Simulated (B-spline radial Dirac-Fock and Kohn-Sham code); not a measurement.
**Core-level shifts of berkelium with charge state**

Method: relaxed Dirac-Fock hole states (ΔSCF) with Breit and QED corrections and a finite nucleus. Computed with a radial finite-basis atomic code. Each ion is free and in its tabulated ground configuration. Correlation and solid-state effects are left out.

Reference: Bk⁴²⁺, [Kr] 4d10 4f9, with L3 21123.7 eV, M3 6629.4 eV, N1 3289.1 eV, N4 2471.3 eV, N5 2407.4 eV, Kα1 (K-L3) 112134.4 eV, Kβ1 (K-M3) 126628.8 eV, Lα1 (L3-M5) 15342.0 eV. Shifts from it, in eV (a dash: the subshell is empty, belongs to an open shell averaged over j, or its hole state is left out as unreliable):

```tsv
ion	configuration	L3	M3	N1	N4	N5	Kα1	Kβ1	Lα1
Bk⁴³⁺	[Kr] 4d10 4f8	+89.9	+88.6	+75.4	+72.3	+71.4	-1.91	-0.67	+0.76
Bk⁴⁴⁺	[Kr] 4d10 4f7	+181.2	+178.6	+151.7	+145.5	+143.7	-3.87	-1.22	+1.65
Bk⁴⁵⁺	[Kr] 4d10 4f6	+274.0	+269.8	+228.8	+219.5	+216.9	-5.88	-1.64	+2.68
Bk⁴⁶⁺	[Kr] 4d10 4f5	+368.3	+362.3	+306.8	+294.5	+290.9	-7.93	-1.92	+3.84
Bk⁴⁷⁺	[Kr] 4d10 4f4	+464.0	+456.1	+385.5	+370.2	+365.7	-10.03	-2.05	+5.14
Bk⁴⁸⁺	[Kr] 4d10 4f3	+561.2	+551.1	+465.1	+446.8	+441.4	-12.17	-2.04	+6.59
Bk⁴⁹⁺	[Kr] 4d10 4f2	+659.9	+647.4	+545.4	+524.3	+517.9	-14.36	-1.86	+8.19
Bk⁵⁰⁺	[Kr] 4d10 4f1	+760.0	+745.0	+626.6	+602.6	+595.2	-16.59	-1.52	+9.95
Bk⁵¹⁺	[Kr] 4d10	+861.6	+843.8	+708.5	+681.7	+673.3	-18.87	-1.01	+11.87
```

Over this range L3 (2p3/2) moves by +861.6 eV and Kα1 by -18.9 eV: a line is a difference of two levels that shift in the same direction.
